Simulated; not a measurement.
Species: the silver ion Ag3+. Configuration: [Ar] 3d10 4s1.75 4p6 4d8.25 (fractional occupations, a model configuration). Method: scalar-relativistic Kohn-Sham, TASK exchange with Perdew-Wang LDA correlation, spin-polarised, spherical densities, finite nucleus; open shells are filled with parallel spins first (spin-orbit coupling, left out, can overturn this in heavy ions); meta-GGA in the generalised Kohn-Sham scheme; Fermi nuclear charge, rms radius 4.5454 fm; computed with a radial shooting solver on a logarithmic mesh with Libxc functionals.

X-ray form factor f0, the Fourier transform of the density (f0(0) = 44):

| sin(theta)/lambda (1/angstrom) | f0 (electrons) |
|---|---|
| 0.05 | 43.531 |
| 0.1 | 42.194 |
| 0.15 | 40.174 |
| 0.2 | 37.719 |
| 0.25 | 35.080 |
| 0.3 | 32.463 |
| 0.4 | 27.814 |
| 0.5 | 24.239 |
| 0.6 | 21.621 |
| 0.8 | 18.050 |
| 1 | 15.296 |
| 1.25 | 12.217 |
| 1.5 | 9.679 |
| 2 | 6.642 |

Time and hardware: the run behind this took 0.26 s (wall time) on one thread (processor not recorded).
